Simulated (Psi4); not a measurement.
H₅NPbSi (SMILES [NH2][Pb][SiH3]), singlet, at the geometry of the source list (core potentials on Pb).

Here is a job for Psi4.
```
memory 2 GB

molecule mol {
0 1
  Pb    0.526200    0.400400    1.644800
  N     0.814700    1.857400    0.117700
  H     1.238300    2.761600    0.255700
  H     0.589100    1.780500   -0.860000
  Si   -0.584200   -1.372800   -0.006600
  H     0.324200   -2.259400   -0.740300
  H    -1.433000   -0.831800   -1.071600
  H    -1.475300   -2.336000    0.660400
}

set basis def2-sv(p)
set reference rks

energy('pbe')
print_variables()
```

Task: What is the computed dipole moment (PBE/def2-SV(P) run with Psi4 1.11)?

Result: 2.30 D

Task: Predict the total energy from PBE/def2-SV(P).

Result: -539.7650 Eh

Task: Roughly what does it cost on one core?

Result: around 13 core-seconds (rough).
